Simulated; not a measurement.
Harmonic frequencies (cm⁻¹) at PBE0-D4/def2-TZVP from the program: 68, 144, 182, 255, 442, 560, 586, 660, 702, 753, 836, 851, 939, 1059, 1245, 1300, 1465, 1584, 2147, 2165, 3044, 3103, 3557, 3650.

Each molecule was computed in one conformer, which needn't be the lowest.

(1) Which molecule is it?
A. `C[NH][GeH2][F]`
B. `O[SiH]1[SiH2][SiH2]1`
C. `[NH2][GeH2][CH2]F`
D. `[CH3][GeH]([NH2])[F]`

## Answers

(1) C.

Wall times of runs on species here: PBE0-D4/def2-TZVP vibrational analysis (4 runs), 1.8 to 3.5 min each. They ran on 2 to 4 threads of Arm Neoverse V1. Shared hosts; development build.
